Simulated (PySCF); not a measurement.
Task: Give a PBE0-D3(BJ)/def2-SVP geometry of `NC=C=C=CC=S`.

Result: 
```
atom  x, y, z in Å
N1     2.1971    0.8531    0.0691
C2     1.9822   -0.4454   -0.1855
C3     0.7315   -0.9491   -0.2509
C4    -0.5112   -1.0846   -0.2426
C5    -1.8570   -0.9784   -0.1823
C6    -2.4391    0.2981    0.0914
S7    -1.6741    1.7355    0.3589
H8     3.1286    1.2378    0.1205
H9     1.3869    1.4541    0.2132
H10    2.8716   -1.0680   -0.3360
H11   -2.5079   -1.8431   -0.3375
H12   -3.5401    0.2913    0.1217
```

Any rigid rotation of these coordinates is as good. Atoms count from 1 in this order. Of the pairs four or more bonds apart, S7···H9 is among the closest relative to their van der Waals radii: 3.08 Å, 103 % of the sum of Bondi's values. The C–C distances run from 1.250 Å (C3=C4, drawn double) to 1.429 Å (C5–C6, drawn single), a spread of 0.179 Å. The 7 heavy atoms lie in one plane (0.000 Å rms). N1 (nitrogen bonded to C and 2 H) is planar (angles 121.8°, 120.1° and 118.1°, sum 360.0°, 0.00 Å off the plane of its three neighbours).

Bonds between heavy atoms (Å): N1–C2 1.341, C2=C3 1.350, C3=C4 1.250, C4=C5 1.351, C5–C6 1.429, C6=S7 1.650.

The calculation used PySCF 2.14.0, PBE0-D3(BJ)/def2-SVP geometry optimisation, gas phase.

Point group: Cs (tolerance 0.08 Å). Not checked by PBE0-D3(BJ)/def2-SVP frequencies. The numbers are those of one conformer (C4–C5–C6–S7 0°).

The PBE0-D3(BJ)/def2-SVP geometry optimisation behind this (12 atoms in its input) needed 50 s (wall time) on one thread of AMD EPYC 9R45, with a peak memory of 0.72 GiB. The host was shared with other jobs, which can slow a run.
